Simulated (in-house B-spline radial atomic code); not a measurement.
Bh68+: [Kr] 4d3

Level of theory: Dirac-Hartree-Fock, average of configuration, Fermi nucleus of rms radius 5.97332 fm; calculated with a B-spline radial code for spherical atoms.

Screening seen three ways: the hydrogenic charge with the same mean radius, Z_r = [3n² - l(l+1)]/(2<r>), the one with the same energy, Z_e = n√(-2ε), and Slater's rules. Values are occupation-weighted means over j. An effective charge above Z reflects the relativistic contraction of the inner shells.

| shell | electrons | ε (eV) | <r> (bohr) | Z_r | Z_e | Slater |
| --- | --- | --- | --- | --- | --- | --- |
| 1s | 2 | -174540 | 0.0107 | 140.23 | 113.26 | 106.70 |
| 2s | 2 | -38330 | 0.04389 | 136.70 | 106.16 | 102.85 |
| 2p | 6 | -31700 | 0.04286 | 116.67 | 96.54 | 102.85 |
| 3s | 2 | -13223 | 0.1143 | 118.12 | 93.53 | 95.75 |
| 3p | 6 | -11368 | 0.1201 | 104.12 | 86.71 | 95.75 |
| 3d | 10 | -9754.7 | 0.1121 | 93.63 | 80.33 | 85.85 |
| 4s | 2 | -6218.6 | 0.2314 | 103.69 | 85.52 | 79.25 |
| 4p | 6 | -5524.2 | 0.2463 | 93.37 | 80.60 | 79.25 |
| 4d | 3 | -4909.5 | 0.248 | 84.68 | 75.98 | 70.30 |

The least bound orbital is 4d5/2 at -4858 eV, while the most diffuse is 4p3/2 (<r> = 0.2565 bohr against 0.2511 bohr): energy order and size order differ.

Spin-orbit splittings of the orbital energies (j = l + 1/2 above j = l - 1/2 when positive): 2p 8410 eV, 3p 2089 eV, 3d 378.5 eV, 4p 706.2 eV, 4d 129.9 eV.

For the 1s electron the small component carries 18.3 % of the norm, the zero-frequency Breit interaction raises the level by 883.3 eV, self-energy by 672.7 eV, and vacuum polarisation lowers it by 215.9 eV.

The density falls to 0.001 bohr⁻³ at 0.6966 bohr; Σ<r²> = 1.0453 bohr² gives, by the non-relativistic formula and without the paramagnetism of open shells, a Langevin diamagnetic susceptibility of -0.8279×10⁻⁶ cm³/mol.

A run of the calculation behind this took 0.71 s (wall time) on one thread (processor not recorded).
